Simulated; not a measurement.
Born–Oppenheimer molecular dynamics of BBrFH$_{3}$ (6 atoms, charge 0, multiplicity 1). It starts at the highest image of a converged band, a first-order saddle point between two minima.

Level of theory: RKS PBE/def2-SVP.

```yaml
ensemble: NVE (velocity Verlet)
time_step: 0.5 fs
steps_asked: 200
starting_velocities_drawn_for: 300 K
seed: 5720
```

Frames 2.5 fs apart, positions in Å, forces in eV/Å.

Velocities at 45 fs (Å/ps):

```
B -0.52 8.24 1.05
F 0.71 10.27 -0.44
H -0.17 22.48 -2.48
H 4.11 2.11 2.38
Br -0.02 -2.89 0.03
H -10.11 -77.15 -5.50
```

```xyz
6
Properties=species:S:1:pos:R:3:forces:R:3 time_fs=45 energy_less_start_eV=-0.369 T=1013
B 0.013 0.033 0.138 -0.58 -0.61 0.14
F 0.011 0.259 1.482 0.42 0.86 -0.28
H 1.018 -0.013 -0.557 0.12 0.46 0.36
H -1.091 -0.026 -0.378 0.00 0.36 -0.10
Br 0.087 -2.357 0.575 -0.04 -1.03 0.27
H -0.316 -2.111 1.950 0.08 -0.05 -0.38
6
Properties=species:S:1:pos:R:3:forces:R:3 time_fs=47.5 energy_less_start_eV=-0.413 T=1098
B 0.010 0.052 0.141 -0.34 -0.39 0.28
F 0.013 0.286 1.480 0.36 0.76 -0.28
H 1.020 0.055 -0.552 0.07 0.27 0.37
H -1.083 -0.011 -0.376 -0.19 0.27 -0.16
Br 0.087 -2.365 0.575 0.23 -1.04 -0.50
H -0.341 -2.303 1.932 -0.13 0.13 0.29
6
Properties=species:S:1:pos:R:3:forces:R:3 time_fs=50 energy_less_start_eV=-0.446 T=1162
B 0.005 0.069 0.145 -0.28 -0.01 0.32
F 0.017 0.316 1.478 0.23 0.64 -0.18
H 1.027 0.139 -0.525 0.05 0.01 0.26
H -1.085 0.021 -0.382 -0.14 0.13 -0.11
Br 0.088 -2.373 0.575 0.22 -0.96 -0.40
H -0.372 -2.488 1.927 -0.07 0.18 0.11
6
Properties=species:S:1:pos:R:3:forces:R:3 time_fs=52.5 energy_less_start_eV=-0.437 T=1146
B -0.001 0.086 0.152 -0.32 0.42 0.21
F 0.021 0.347 1.475 0.05 0.50 0.01
H 1.036 0.224 -0.483 0.02 -0.24 0.09
H -1.095 0.060 -0.395 0.08 -0.02 0.03
Br 0.088 -2.382 0.574 0.00 -1.01 0.22
H -0.407 -2.662 1.926 0.17 0.35 -0.57
6
Properties=species:S:1:pos:R:3:forces:R:3 time_fs=55 energy_less_start_eV=-0.399 T=1071
B -0.009 0.105 0.159 -0.18 0.80 0.06
F 0.026 0.380 1.472 -0.15 0.38 0.26
H 1.046 0.295 -0.436 -0.04 -0.45 -0.09
H -1.101 0.098 -0.407 0.20 -0.16 0.13
Br 0.088 -2.392 0.574 -0.08 -1.07 0.41
H -0.432 -2.815 1.894 0.26 0.50 -0.77
6
Properties=species:S:1:pos:R:3:forces:R:3 time_fs=57.5 energy_less_start_eV=-0.386 T=1047
B -0.018 0.129 0.167 0.17 1.02 -0.04
F 0.030 0.414 1.470 -0.33 0.30 0.52
H 1.054 0.339 -0.394 -0.08 -0.57 -0.25
H -1.096 0.127 -0.411 0.07 -0.24 0.11
Br 0.088 -2.403 0.574 0.10 -0.90 -0.05
H -0.444 -2.939 1.819 0.08 0.39 -0.29
6
Properties=species:S:1:pos:R:3:forces:R:3 time_fs=60 energy_less_start_eV=-0.382 T=1039
B -0.025 0.158 0.175 0.50 1.00 -0.09
F 0.033 0.450 1.470 -0.44 0.27 0.71
H 1.057 0.350 -0.367 -0.07 -0.57 -0.36
H -1.087 0.142 -0.409 -0.16 -0.23 0.05
Br 0.089 -2.414 0.574 0.43 -0.49 -0.74
H -0.451 -3.042 1.728 -0.26 0.01 0.44
6
Properties=species:S:1:pos:R:3:forces:R:3 time_fs=62.5 energy_less_start_eV=-0.413 T=1099
B -0.031 0.193 0.182 0.55 0.73 -0.21
F 0.034 0.486 1.471 -0.46 0.30 0.75
H 1.056 0.328 -0.361 -0.04 -0.46 -0.37
H -1.088 0.143 -0.404 -0.21 -0.14 0.06
Br 0.089 -2.426 0.573 0.46 -0.35 -0.71
H -0.473 -3.142 1.659 -0.30 -0.08 0.47
6
Properties=species:S:1:pos:R:3:forces:R:3 time_fs=65 energy_less_start_eV=-0.466 T=1201
B -0.033 0.232 0.188 0.35 0.26 -0.39
F 0.034 0.523 1.476 -0.38 0.37 0.62
H 1.052 0.278 -0.376 -0.09 -0.27 -0.22
H -1.100 0.136 -0.394 -0.03 0.04 0.18
Br 0.090 -2.438 0.572 0.13 -0.69 -0.04
H -0.510 -3.245 1.616 0.03 0.30 -0.14
6
Properties=species:S:1:pos:R:3:forces:R:3 time_fs=67.5 energy_less_start_eV=-0.483 T=1235
B -0.033 0.272 0.192 0.15 -0.28 -0.44
F 0.033 0.561 1.482 -0.22 0.42 0.32
H 1.043 0.212 -0.404 -0.20 -0.02 0.02
H -1.114 0.132 -0.374 0.12 0.24 0.24
Br 0.091 -2.450 0.570 -0.12 -0.94 0.35
H -0.547 -3.330 1.565 0.26 0.58 -0.49
6
Properties=species:S:1:pos:R:3:forces:R:3 time_fs=70 energy_less_start_eV=-0.493 T=1253
B -0.033 0.311 0.193 0.06 -0.72 -0.19
F 0.032 0.601 1.489 -0.02 0.42 -0.06
H 1.022 0.145 -0.431 -0.21 0.23 0.22
H -1.122 0.142 -0.340 0.06 0.38 0.13
Br 0.092 -2.464 0.570 -0.02 -0.72 0.17
H -0.570 -3.383 1.489 0.14 0.40 -0.27
6
Properties=species:S:1:pos:R:3:forces:R:3 time_fs=72.5 energy_less_start_eV=-0.480 T=1229
B -0.032 0.345 0.194 -0.09 -0.93 0.30
F 0.030 0.641 1.496 0.18 0.38 -0.41
H 0.990 0.092 -0.447 -0.03 0.40 0.26
H -1.127 0.174 -0.300 -0.15 0.42 -0.08
Br 0.093 -2.477 0.569 0.35 -0.12 -0.31
H -0.586 -3.414 1.397 -0.25 -0.16 0.24
```

Of the whole run (100 fs, mean temperature of the second half 1229 K): The conserved energy stayed within 0.045 meV per atom of its start (net change 0.016 meV per atom), so the integration is sound. The kinetic energy rose, since the run started high on the potential surface and went downhill. It ends in pieces (BFH2 + BrH), so much of that is their flight and rotation, not heat. A run of 0.1 ps of so small a system gives no equilibrium averages. The orbitals stay closed-shell, which can raise the energy where a bond breaks towards radicals; this wasn't checked here.

Time of the run: 4.9 min on 1 thread of Arm Neoverse V2, on a shared host, peak memory 0.15 GiB.
